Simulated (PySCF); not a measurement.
Al(OH)3(SH2) (AlH5O3S), SMILES S.[OH][Al]([OH])[OH] (of its parts, which are bonded in the computed structure), neutral, multiplicity 1.

Coordinates come from a B3LYP-D3(BJ)/def2-SVP optimisation. The structure was generated by enumeration; whether it is a known compound was not checked. Other conformers were not sampled.

These are PySCF with B3LYP-D3(BJ)/def2-SVP values and carry that method's errors.

Frequencies are harmonic and unscaled.

Computed harmonic wavenumbers and intensities:
```tsv
mode	ν (cm⁻¹)	IR (km/mol)	moving atoms (share of kinetic energy)
1	91	5.4	O 57 %, H 25 %, S 12 %
2	100	20.7	O 63 %, H 19 %, S 15 %
3	147	34.3	H 69 %, O 15 %, S 13 %
4	176	19.4	H 42 %, S 34 %, O 17 %
5	205	52.5	H 53 %, S 24 %, O 14 %, Al 9 %
6	219	36.7	H 47 %, O 42 %, Al 9 %
7	239	14.6	O 53 %, H 36 %, Al 10 %
8	283	21.9	H 47 %, O 31 %, Al 21 %
9	288	15.7	H 85 %, O 10 %
10	321	304.6	Al 35 %, H 34 %, O 29 %
11	400	113.9	H 84 %
12	424	3.8	H 87 %, O 8 %
13	597	103.7	H 73 %, O 27 %
14	624	203.4	H 71 %, O 27 %
15	643	151.0	H 67 %, O 32 %
16	686	64.5	O 63 %, H 32 %
17	893	135.5	Al 50 %, O 41 %, H 9 %
18	906	132.4	Al 50 %, O 44 %
19	1197	0.1	H 97 %
20	2657	14.5	H 97 %
21	2676	14.9	H 97 %
22	3906	60.3	H 94 %
23	3910	57.8	H 94 %
24	3924	60.7	H 94 %
```
